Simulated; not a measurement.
Harmonic frequencies (cm⁻¹) at PBE0-D4/def2-TZVP from the program: 101, 182, 213, 251, 316, 464, 480, 544, 613, 702, 741, 830, 1016, 1077, 1275, 1331, 1739, 1979, 1996, 3184, 3797.

Each molecule was computed in one conformer, which needn't be the lowest.

Problem. Which molecule is it?
A. `ClBC1CO1`
B. `[CH3][GaH][N]=C=O`
C. `O=[C]1N[CH2][GaH]1`
D. `O[C]1([GaH2])C=N1`

Solution. D.

Wall times of runs on species here: PBE0-D4/def2-TZVP vibrational analysis (4 runs), 1.7 to 3.1 min each. They ran on 2 to 4 threads of Arm Neoverse V1 or Arm Neoverse V2 (where recorded). Some shared hosts; development build.
